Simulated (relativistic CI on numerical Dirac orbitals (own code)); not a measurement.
One change at a time: U I

Base calculation: Dirac-Coulomb-Breit CI, KLI orbitals optimised for each configuration, model QED (radiative potential, 1s self-energy scaled to tabulated hydrogen-like ionisation energies), valence Slater integrals scaled by 0.85, P86 correlation energy added to each configuration.

CI space (outside the closed core [Rn]): 5f3.6d.7s2, 5f2.6d2.7s2, 5f3.7s2.7p, 5f.6d3.7s2, 5f4.7s2, 5f2.6d.7s2.7p, 5f3.7s2.6f, 5f3.7s2.8s, 5f3.7s2.9s, 5f2.7s2.8s2, 5f.6d.7s2.8s2, 5f2.7s2.7p2, 5f3.7s.8s2. Levels of other configurations are missing.

Variants: (1) self-excluded LDA correlation estimate; (2) Slater integrals left unscaled; (3) QED terms removed; (4) only the first 3 configurations. Shifts of the energy above 5f3.6d.7s2 5L°_6, in cm⁻¹, for the lowest level and the first level of each name with at least 55 % of one term (blank where a level changes its place among those of its configuration and J or its character, or is not in the variant):

```tsv
Level	Base	Δ(1)	Δ(2)	Δ(3)	Δ(4)
5f3.6d.7s2 5L°_6	0.0	0.0	0.0	0.0	0.0
5f3.6d.7s2 5K°_5	923.4	+7.0	+72.6	-3.3	+227.4
5f3.6d.7s2 5L°_7	3553.7	-1.0	+5.9	-14.4	-25.3
5f3.6d.7s2 5K°_6	4199.5	+3.7	+70.0	-16.3	+127.9
5f3.6d.7s2 5H°_3	5535.6	+17.4	+854.1	-5.6	+556.4
5f3.6d.7s2 5I°_4	6703.8	+48.4	+740.1	-19.9	
5f3.6d.7s2 5L°_8	7246.5	-2.0	+21.9	-28.9	-62.3
5f3.6d.7s2 5K°_7	7311.3	+1.8	+140.3	-26.6	+68.4
5f2.6d2.7s2 5L_6	7771.9	+453.2	+383.9	-169.6	-100.8
5f3.6d.7s2 3P°_0	8138.8	+6.6	+1422.8	-1.3	+205.3
5f3.6d.7s2 5G°_2	8539.6	+18.2	+1122.7	-12.8	+720.6
5f3.6d.7s2 5I°_5	9795.1	+42.0	+652.3	-33.3	+1418.7
5f3.6d.7s2 5K°_8	10385.5	+0.2	+243.7	-36.0	+20.9
5f3.6d.7s2 5L°_9	10854.5	-2.7	+111.1	-40.9	-83.2
```

Correlation outside the listed configurations is missing or only estimated: errors of thousands of cm⁻¹ between configurations and terms are usual at this charge. Rates and lifetimes follow the computed energies and can be off by large factors. The fine structure of a lone outer electron comes out too small, for d and f at times inverted, and misplaced configurations move strength between like terms.

Ionisation energy from the two ground configurations alone: base 6.347 eV; self-excluded LDA correlation estimate 6.444 eV; Slater integrals left unscaled 6.498 eV; QED terms removed 6.337 eV. The NIST ASD value (measured) is 6.19405 eV. The gap of more than 2 % comes from missing correlation.

LS names give the leading component of a level, which can be under half, so a name can repeat, a term be missing and a line seem to break the LS rules.

Time and hardware: 5 timed runs behind this took 0.93 to 3.6 s of wall time each (median 3.6 s), on one thread (processor not recorded).
